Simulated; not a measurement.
Species: Sr+. Configuration: [Kr] 5s1. Method: scalar-relativistic Kohn-Sham, PBEsol, spin-polarised, spherical densities, finite nucleus; open shells are filled with parallel spins first (spin-orbit coupling, left out, can overturn this in heavy ions); Fermi nuclear charge, rms radius 4.224 fm; computed with a radial shooting solver on a logarithmic mesh with Libxc functionals.

Local quantities along the radius. ELF = 1/(1 + alpha^2) is the electron localisation function; alpha = (tau - tau_W)/tau_unif compares the Pauli kinetic energy density with that of the uniform gas (summed over spins); s = |grad rho|/(2 (3 pi^2)^(1/3) rho^(4/3)) is the reduced gradient. tau is taken from the large components.

r (bohr)    ELF     alpha       s
0.003147  1.000   0.02213  0.4941
0.003635  0.999   0.02305  0.4854
0.004198  0.999   0.02426  0.4795
0.004848  0.999   0.02581  0.4762
0.005599  0.999   0.02780  0.4755
0.006518  0.999   0.03053  0.4776
0.007527  0.999   0.03390  0.4823
0.008693  0.999   0.03832  0.4899
0.01004   0.998   0.04420  0.5006
0.01159   0.997   0.05216  0.5147
0.01339   0.996   0.06316  0.5326
0.01546   0.994   0.07874  0.5547
0.018     0.990    0.1030  0.5831
0.02079   0.981    0.1377  0.6148
0.02401   0.965    0.1912  0.6509
0.02773   0.929    0.2756  0.6892
0.03203   0.856    0.4097  0.7247
0.03699   0.724    0.6180  0.7470
0.04271   0.544    0.9148  0.7384
0.04973   0.381     1.275  0.6734
0.05743   0.307     1.504  0.5554
0.06632   0.319     1.460  0.4188
0.0766    0.415     1.188  0.3202
0.08846   0.562    0.8820  0.2879
0.1022    0.695    0.6632  0.3127
0.118     0.768    0.5502  0.3740
0.1374    0.776    0.5378  0.4605
0.1586    0.705    0.6469  0.5467
0.1832    0.534    0.9332  0.6044
0.2116    0.339     1.395  0.5706
0.2443    0.263     1.673  0.4143
0.2822    0.341     1.392  0.2523
0.3259    0.532    0.9381  0.2084
0.3794    0.704    0.6480  0.2674
0.4381    0.773    0.5416  0.3704
0.506     0.769    0.5482  0.4997
0.5844    0.686    0.6773  0.6501
0.6749    0.491     1.019  0.7941
0.7794    0.270     1.646  0.8297
0.9001    0.202     1.990  0.6522
1.048     0.350     1.364  0.4417
1.21      0.643    0.7459  0.4305
1.398     0.804    0.4932  0.5493
1.614     0.825    0.4604  0.7369
1.864     0.746    0.5838  0.9816
2.153     0.530    0.9416   1.273
2.486     0.267     1.657   1.526
2.894     0.176     2.162   1.540
3.343     0.321     1.456   1.356
3.86      0.713    0.6347   1.395
4.458     0.941    0.2496   1.808
5.149     0.990    0.1023   2.582
5.946     0.998   0.04424   3.852
6.867     1.000   0.01972   6.088
7.995     1.000  0.008613   10.79
9.233     1.000  0.004044   20.46
10.66     1.000  0.001933   43.02

On this mesh the ELF has minima near r = 0.057, 0.24, 0.90, 2.9 bohr, which separate the shells, and maxima near 0.0015 (1.00), 0.14 (0.78), 0.44 (0.77), 1.6 (0.83).

Self-consistent cycle (total energy in hartree, residual of the potential): 1: -3175.021688, 5e+00; 2: -3176.737539, 2e+00; 3: -3177.320778, 4e-01; 4: -3177.333799, 1e-01; 5: -3177.334880, 4e-02; 6: -3177.335112, 1e-02; 7: -3177.335102, 2e-04; 8: -3177.335102, 5e-04; 9: -3177.335103, 3e-05; 10: -3177.335103, 2e-05; 11: -3177.335103, 2e-07; 12: -3177.335103, 2e-08; 13: -3177.335103, 1e-08; 14: -3177.335103, 2e-09.

Time and hardware: the calculation behind this took 0.24 s of wall time on one thread (processor not recorded).
